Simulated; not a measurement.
Reactions of C₂H₆GeS (`C[C](=S)[GeH3]`).

Program: an electronic-structure code. Geometries: PBE0-D4/def2-TZVP. ΔE: electronic, gas phase. CCSD(T)/CBS adds triple-zeta CCSD(T) − MP2 to the extrapolated MP2 energy (def2 sets, frozen cores). This one scheme is used for every species. Functionals use def2-TZVPP. Triplets are unrestricted, without spin–orbit coupling. For Ge outer-core shells are correlated without core-valence functions, which leaves a few kJ/mol of doubt a bond. Scalar relativity is left out up to krypton. One conformer a species, not always the lowest.

```
                                                         reaction  r2SCAN-D4 (kJ/mol)  CCSD(T)/CBS(def2) (kJ/mol)
            `C[C](=S)[GeH3]` → `S=[CH][GeH3]` + `[CH2]` (triplet)                 441                         459
               `C[C](=S)[GeH3]` + `CCS` → `CCSC` + `S=[CH][GeH3]`                  32                          28
                              `C[C](=S)[GeH3]` → `C=[C](S)[GeH3]`                   4                           5
  `C[C](=S)[GeH3]` + `O[SiH](F)S` → `O[SiH](F)[S][GeH3]` + `CC=S`                 -67                         -63
     `C[C](=S)[GeH3]` + `[NH2][AlH2]` → `CC(=S)[NH][AlH2]` + GeH₄                 -42                         -23
              `C[C](=S)[GeH3]` + `CNC` → `CN[CH2][GeH3]` + `CC=S`                   7                           7
        `C[C](=S)[GeH3]` + `O[SiH3]` → `[SiH3][O][GeH3]` + `CC=S`                 -51                         -48
                        `C[C](=S)[GeH3]` + NH₃ → `CC(N)=S` + GeH₄                 -53                         -28
  `C[C](=S)[GeH3]` + `O[SiH](O)O` → `O[SiH](O)[O][GeH3]` + `CC=S`                 -51                         -49
`C[C](=S)[GeH3]` + `CO[SiH](O)F` → `CO[SiH](F)[O][GeH3]` + `CC=S`                 -55                         -52
```

Largest T1 diagnostic: 0.017, for `CC(=S)[NH][AlH2]`.

Wall-clock times of runs on species here (3 to 13 atoms): PBE0-D4/def2-TZVPP single point (22 runs), 0.46 to 6 s each on 2 to 4 threads, plus one NVIDIA H100 GPU for one of the runs; PBE0-D4/def2-TZVP vibrational analysis (17 runs), 1.9 s to 2.3 min each on 2 to 4 threads, plus one NVIDIA H100 GPU for one of the runs. They ran on various AMD EPYC, Arm Neoverse and Intel Xeon processors (where recorded). Some hosts and some GPUs were shared, and the program was a development build.
